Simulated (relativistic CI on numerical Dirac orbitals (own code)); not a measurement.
# Forbidden transitions in Mc⁴⁷⁺

Method of calculation: Dirac-Coulomb-Breit CI, KLI orbitals optimised for each configuration, a model potential for QED, unscaled Slater integrals (own radial code, finite nucleus).

Configurations in the expansion (outside the closed core [Kr] 4d10 4f14): 5s²5p⁶, 5s²5p⁵5d, 5s²5p⁵5f, 5s5p⁶5d, 5s²5p⁵5g, 5s5p⁶5f, 5s²5p⁵6s, 5s5p⁶5g, 5p⁶5d², 5p⁵5d³, 5p⁵5d²5f, 5p⁵5d²5g, 5p⁵5d²6s. Double excitations out of closed p, d and f shells are left out; levels of such configurations are missing from the list, as are those of other unlisted configurations, and high levels can miss mixing partners.

| λ vac (Å) | Lower | Upper | Type | A (s⁻¹) | E lower (eV) | E upper (eV) |
| --- | --- | --- | --- | --- | --- | --- |
| 18.229 | 5s5p⁶5d ³D1 [24] | 5p⁶5d² ³P1 [58] | E2 | 3.88e+09 | 622.58 | 1302.73 |
| 18.265 | 5s5p⁶5d ³D1 [24] | 5p⁶5d² ³P2 [57] | E2 | 2.77e+09 | 622.58 | 1301.39 |
| 18.280 | 5s5p⁶5d ³D3 [26] | 5p⁶5d² ³F4 [60] | E2 | 5.29e+09 | 671.07 | 1349.32 |
| 18.294 | 5s5p⁶5d ³D2 [25] | 5p⁶5d² ¹G4 [59] | E2 | 3.89e+09 | 625.27 | 1303.01 |
| 18.301 | 5s5p⁶5d ³D2 [25] | 5p⁶5d² ³P1 [58] | E2 | 4.79e+08 | 625.27 | 1302.73 |
| 18.338 | 5s5p⁶5d ³D2 [25] | 5p⁶5d² ³P2 [57] | E2 | 1.33e+09 | 625.27 | 1301.39 |
| 18.367 | 5s5p⁶5d ³D1 [24] | 5p⁶5d² ³F3 [56] | E2 | 1.66e+09 | 622.58 | 1297.61 |
| 18.441 | 5s5p⁶5d ³D2 [25] | 5p⁶5d² ³F3 [56] | E2 | 2.77e+09 | 625.27 | 1297.61 |
| 19.609 | 5s5p⁶5d ³D2 [25] | 5p⁶5d² ³P0 [55] | E2 | 6.01e+09 | 625.27 | 1257.56 |
| 19.619 | 5s5p⁶5d ³D3 [26] | 5p⁶5d² ¹G4 [59] | E2 | 1.24e+09 | 671.07 | 1303.01 |
| 19.628 | 5s5p⁶5d ³D3 [26] | 5p⁶5d² ³P1 [58] | E2 | 2.79e+09 | 671.07 | 1302.73 |
| 19.670 | 5s5p⁶5d ³D3 [26] | 5p⁶5d² ³P2 [57] | E2 | 2.32e+09 | 671.07 | 1301.39 |
| 19.789 | 5s5p⁶5d ³D3 [26] | 5p⁶5d² ³F3 [56] | E2 | 1.72e+09 | 671.07 | 1297.61 |
| 19.793 | 5s5p⁶5d ³D1 [24] | 5p⁶5d² ³F2 [54] | E2 | 1.87e+09 | 622.58 | 1248.99 |
| 19.827 | 5s5p⁶5d ¹D2 [27] | 5p⁶5d² ¹G4 [59] | E2 | 2.25e+09 | 677.68 | 1303.01 |
| 19.878 | 5s5p⁶5d ³D2 [25] | 5p⁶5d² ³F2 [54] | E2 | 3.84e+09 | 625.27 | 1248.99 |
| 19.878 | 5s5p⁶5d ¹D2 [27] | 5p⁶5d² ³P2 [57] | E2 | 7.84e+08 | 677.68 | 1301.39 |
| 20.000 | 5s5p⁶5d ¹D2 [27] | 5p⁶5d² ³F3 [56] | E2 | 8.72e+08 | 677.68 | 1297.61 |
| 31.659 | 5s²5p⁵5d ³P°0 [2] | 5s²5p⁵6s ³P°2 [22] | E2 | 6.78e+07 | 170.97 | 562.59 |
| 31.932 | 5s²5p⁵5d ³F°2 [18] | 5s²5p⁵6s ³P°0 [40] | E2 | 6.70e+08 | 489.90 | 878.17 |
| 32.119 | 5s²5p⁵5d ³P°1 [3] | 5s²5p⁵6s ³P°2 [22] | E2 | 1.88e+08 | 176.57 | 562.59 |
| 32.257 | 5s²5p⁵5d ³F°3 [4] | 5s²5p⁵6s ³P°2 [22] | E2 | 1.87e+08 | 178.23 | 562.59 |
| 32.361 | 5s²5p⁵5d ³D°2 [5] | 5s²5p⁵6s ³P°2 [22] | E2 | 2.24e+08 | 179.46 | 562.59 |
| 36.679 | 5s²5p⁵5d ³F°4 [6] | 5s²5p⁵6s ³P°2 [22] | E2 | 3.94e+08 | 224.57 | 562.59 |
| 37.488 | 5s²5p⁵5d ³D°3 [8] | 5s²5p⁵6s ³P°2 [22] | E2 | 1.40e+08 | 231.86 | 562.59 |
| 38.980 | 5s²5p⁵5d ³F°4 [6] | 5s²5p⁵5d ³F°3 [21] | M1 | 1.51e+08 | 224.57 | 542.64 |
| 39.221 | 5s²5p⁵5d ³F°4 [6] | 5s²5p⁵5d ³P°2 [20] | E2 | 9.63e+07 | 224.57 | 540.69 |
| 39.519 | 5s²5p⁵5d ¹D°2 [7] | 5s²5p⁵5d ³P°2 [20] | M1 | 9.05e+07 | 226.95 | 540.69 |
| 39.780 | 5s²5p⁵5d ³F°3 [4] | 5s²5p⁵5d ³F°2 [18] | M1 | 1.60e+08 | 178.23 | 489.90 |
| 39.894 | 5s²5p⁵5d ³D°3 [8] | 5s²5p⁵5d ³F°3 [21] | M1 | 6.37e+07 | 231.86 | 542.64 |

Terms are leading LS components. Brackets give the number of a level in order of energy, since labels repeat. The list gives strong lines, with weight on those to low levels, among the lowest 200 of 1252 levels, so that lines to higher ones, which can be the strongest, are missing. Levels whose partners in the same complex of configurations lie outside the list can be far off, and so can their lines. Rates are taken at the computed energies, electric ones in the length gauge.

At this charge energies of transitions that change n are usually good to better than 1 %, and those within a shell (Δn = 0) to a few per cent.

LS names give the leading component of a level, which can be under half, so a name can repeat, a term be missing and a line seem to break the LS rules.

Timing: the calculation behind this took 2.2 s of wall time on one thread of Arm Neoverse N1. The host was shared, so the time is rough.
